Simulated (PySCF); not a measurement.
Dipole moment and polarisability of `C=C[P@](=O)(O)C#CC`

Species: C5H7O2P.
Geometry (GFN2-xTB, Å), atoms numbered from 1 in this order:
```
atom  x, y, z in Å
C1    -2.6235   -1.3951    0.4057
C2    -1.9570   -0.2758    0.1936
P3    -0.6516    0.2045    1.3506
O4    -0.5209   -0.5995    2.5695
O5    -0.9967    1.7473    1.6842
C6     0.8039    0.3071    0.3471
C7     1.8107    0.2945   -0.3116
C8     3.0146    0.3066   -1.1045
H9    -2.3897   -2.0025    1.2658
H10   -3.4098   -1.7414   -0.2462
H11   -2.1401    0.3759   -0.6470
H12   -0.9133    1.8608    2.6325
H13    2.8005   -0.0637   -2.1066
H14    3.4036    1.3218   -1.1740
H15    3.7650   -0.3327   -0.6409
```

Level: CAM-B3LYP/def2-SVPD (PySCF), static field, nuclei fixed, core orbitals frozen in the response. The polarisability tensor in these axes (au):

```
x   107.77  12.06 -15.38
y    12.06  76.69  -0.45
z   -15.38  -0.45  82.05
```

Task: What are the eigenvalues, a third of the trace, and Δα (Δα² = ½Σ(αi − αj)² over the three pairs)?

Result: Principal values 69.69, 78.83 and 117.99 au; mean 88.83 au = 13.16 Å³ = 14.65 × 10⁻⁴⁰ C²·m²/J; Δα = 44.44 au (50 % of the mean).

Task: What is the dipole moment, and where does it point?

Result: (0.87, 0.75, -3.29) D, 3.48 D in size, pointing from the negative to the positive side. Measured along this direction, the outermost atoms are O4 at the negative end and H13 at the positive end.

Task: What would n − 1 = 2πNα be for an ideal gas of these molecules at 500 K and 1 atm, electronic part alone?

Result: N = p/kT = 1.4678 × 10¹⁹ cm⁻³, so n − 1 = 2π × N × 13.16 × 10⁻²⁴ cm³ = 1214 × 10⁻⁶ at long wavelengths, for an ideal gas.

Task: Traceless (Buckingham) quadrupole moment about the centre of nuclear charge: eigenvalues?

Result: -15.90, 2.47, 13.43 D·Å. The values depend on the origin, since the dipole doesn't vanish. The electronic extent ⟨r²⟩ about the same centre is 1384 bohr², a root-mean-square distance of 2.39 Å for the 68 electrons.

Task: Find the Langevin capture rate constant for O2+ (31.990 u) meeting this molecule (130.018 u), k = 2.342 × 10⁻⁹ cm³/s × √(α in Å³ / reduced mass in u).

Result: The reduced mass is 25.67 u, so k = 1.68 × 10⁻⁹ cm³/s. The formula leaves out the permanent dipole, which adds to the capture rate.

Task: Directions of the eigenvectors, and the extent of the frame along each?

Result: Largest value along (0.89, 0.26, -0.38), where the nuclei span 7.20 Å; middle along (0.14, 0.63, 0.76), 4.82 Å; least along (-0.44, 0.73, -0.52), 3.13 Å. The response follows the extents in order.

The structure is a single GFN2-xTB conformer in the gas phase; no vibrational or solvent corrections.

These values come from a run that also computed excited states. The run took about 2.1 min of CPU time (one thread, shared machine).
